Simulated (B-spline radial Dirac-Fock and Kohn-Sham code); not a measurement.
**Form factor and incoherent scattering function of Nd⁺**

System: neodymium as Nd⁺ in the configuration [Xe] 4f4 5d1 (not the ground configuration).

Level of theory: relativistic Hartree-Fock (Dirac-Fock) wave functions, averaged over the configuration; a B-spline atomic structure program. f₀ is the Fourier transform of the spherical electron density, S the Waller-Hartree incoherent function, and s = sin θ/λ.

```
s (Å⁻¹)      f₀       S
      0  59.000   0.000
   0.03  58.644   0.428
   0.04  58.374   0.741
   0.05  58.036   1.120
   0.06  57.635   1.553
   0.08  56.672   2.529
    0.1  55.534   3.589
   0.13  53.604   5.231
   0.17  50.813   7.388
   0.21  47.978   9.446
   0.26  44.593  11.864
   0.33  40.382  14.951
   0.42  35.893  18.318
   0.53  31.423  21.642
   0.68  26.481  25.478
   0.86  22.004  29.555
   1.08  18.389  33.862
   1.37  15.397  38.254
   1.73  12.473  41.991
   2.19   9.231  45.338
   2.77   6.583  48.410
   3.51   5.070  51.177
   4.44   4.077  53.521
```

f₀ starts at the number of electrons, 59, and has fallen to half at s ≈ 0.59 Å⁻¹. The sum of ⟨r²⟩ over the electrons is 54.52 bohr².

Values without a named source are computed, but for edge energies of neutral atoms, which are taken from tables.
